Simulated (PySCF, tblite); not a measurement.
## Al(OH)2OAlHOH and Ag+

A gas-phase complex of Al(OH)2OAlHOH and Ag+; charge +1, singlet. The structure comes from a short search (4 tight-binding starts) and was relaxed by PBE0-D3(BJ)/def2-SVP; another way of binding may lie lower. No frequency run checks that it is a minimum.

Parts: 1 = Al(OH)2OAlHOH ([OH][AlH][O][Al]([OH])[OH]), atoms 1–10; 2 = Ag+ ([Ag+]), atoms 11, charge +1.

Coordinates in Å:
```
O1     -1.521   -1.484    0.327
Al2    -1.226    0.197    0.691
O3     -2.448    1.036    1.439
O4      0.329    0.595    0.159
Al5     1.883    0.515   -0.512
O6      2.114   -1.127   -1.087
H7     -2.342   -1.942    0.538
H8     -2.593    1.923    1.767
H9      2.981    1.611   -0.644
H10     2.909   -1.465   -1.515
Ag11    0.279   -2.323   -0.663
```

Contacts between parts, classed by geometry: O1···Ag11 2.219 Å (bond); O6···Ag11 2.231 Å (bond).

The parts are joined by the bonds O1–Ag11 and O6–Ag11, so these are energies of forming such bonds; deforming the relaxed parts to their shape in the adduct costs 6.2 kcal/mol, which the interaction energies leave out.

Interaction energies are complex less parts, with the parts frozen as they stand in it; counterpoise-corrected, in kcal/mol (PySCF).

Task: How strongly do the parts interact, level by level?

Result: 
| level | interaction | superposition error removed |
| --- | --- | --- |
| PBE0-D3(BJ)/def2-SVPD | -69.59 | -1.23 |
| PW6B95-D3(BJ)/def2-SVPD | -69.53 | -1.20 |

Task: What holds them together? Decompose the PBE0-D3(BJ)/def2-SVPD energy: frozen parts, their antisymmetrised product, then relaxation.

Result: electrostatic -87.0, Pauli repulsion +65.2, orbital relaxation -46.5, dispersion correction -2.6 kcal/mol, which sum to the value before the counterpoise correction; the Pauli term holds the exchange-correlation of the frozen density too. Of the attraction, 64 % is electrostatic, 34 % is orbital relaxation, 2 % is dispersion correction.

The parts were also relaxed and run alone, at the levels used for the complex: shieldings by PBE0/pcSseg-1, def2-SVP on Ag.

Values alone: shielding of O1 (ppm): 334.0; shielding of O6 (ppm): 297.1.

Task: What does binding change?

Result: 
```
             property  alone  in the complex  change
shielding of O1 (ppm)  334.0           357.4   +23.4
shielding of O6 (ppm)  297.1           322.2   +25.1
```

Shieldings and excitations lack spin-orbit coupling, which matters at and next to atoms heavier than Zn. Atoms past Kr carry effective core potentials.

Time and hardware: inputs of 11 atoms, on one thread of Arm Neoverse N1. PBE0/pcSseg-1 Ag:def2-SVP NMR shielding in PySCF, 58 s. The hosts were shared with other jobs.
